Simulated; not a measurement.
Q: Species: Pu III. Configuration: [Rn] 5f6 (the NIST ground configuration). All-electron calculation, scalar-relativistic Kohn-Sham, exchange-only PBE, spin-polarised, spherical densities, point nucleus; open shells are filled with parallel spins first (spin-orbit coupling, left out, can overturn this in heavy ions). Program: a radial shooting solver on a logarithmic mesh with Libxc functionals. Some entries of the table are withheld. Estimate them.

| orbital | occ. | eigenvalue (hartree) | <r> (bohr) | <r^2> (bohr^2) |
|---|---|---|---|---|
| 1s down | 1 | -4498.991 | 0.01320 | 0.0002455 |
| 1s up | 1 | -4498.991 | 0.01320 | 0.0002455 |
| 2s up | 1 | -848.4401 | 0.05542 | 0.003660 |
| 2s down | 1 | -848.4398 | 0.05542 | 0.003660 |
| 2p up | 3 | -698.8342 | 0.05200 | 0.003317 |
| 2p down | 3 | -698.8339 | 0.05200 | 0.003317 |
| 3s up | 1 | -215.9692 | 0.1431 | 0.02345 |
| 3s down | 1 | -215.9480 | 0.1430 | 0.02345 |
| 3p up | 3 | -174.6913 | 0.1479 | 0.02540 |
| 3p down | 3 | -174.6691 | 0.1479 | 0.02540 |
| 3d up | 5 | -140.2357 | 0.1347 | 0.02119 |
| 3d down | 5 | -140.2184 | 0.1347 | 0.02119 |
| 4s up | 1 | -55.98698 | 0.3091 | 0.1078 |
| 4s down | 1 | -55.97296 | 0.3091 | 0.1078 |
| 4p up | 3 | -42.52527 | 0.3341 | 0.1267 |
| 4p down | 3 | -42.51366 | 0.3341 | 0.1267 |
| 4d up | 5 | -29.44412 | 0.3462 | 0.1379 |
| 4d down | 5 | -29.43128 | 0.3462 | 0.1378 |
| 4f up | 7 | -15.72889 | 0.3405 | 0.1355 |
| 4f down | 7 | -15.70816 | 0.3404 | 0.1353 |
| 5s up | 1 | -12.85225 | 0.6398 | 0.4573 |
| 5s down | 1 | -12.77867 | 0.6381 | 0.4549 |
| 5p up | 3 | -8.66085 | 0.7223 | 0.5853 |
| 5p down | 3 | -8.56183 | 0.7197 | 0.5812 |
| 5d up | 5 | -4.37440 | 0.8456 | 0.8120 |
| 5d down | 5 | -4.24905 | 0.8419 | 0.8055 |
| 6s up | 1 | -2.29989 | 1.412 | 2.228 |
| 6s down | 1 | -2.16242 | 1.426 | 2.274 |
| 6p up | 3 | -1.31039 | 1.758 | 3.478 |
| 6p down | 3 | -1.20354 | 1.797 | 3.643 |
| 5f up | 6 | -0.56281 | 1.378 | (1) |
| 7s up | 0 | -0.53703 | 3.520 | 13.78 |
| 7s down | 0 | -0.50293 | 3.594 | 14.35 |
| 6d up | 0 | (2) | 2.824 | 9.187 |
| 5f down | 0 | -0.43302 | 1.466 | (3) |
| 6d down | 0 | (4) | 2.978 | 10.22 |
| 7p up | 0 | -0.36217 | 4.491 | 22.42 |

A: 
(1) 5f up <r^2> (bohr^2): 2.368
(2) 6d up eigenvalue (hartree): -0.47719
(3) 5f down <r^2> (bohr^2): 2.774
(4) 6d down eigenvalue (hartree): -0.42647

The run behind this took 0.38 s on one thread (processor not recorded).
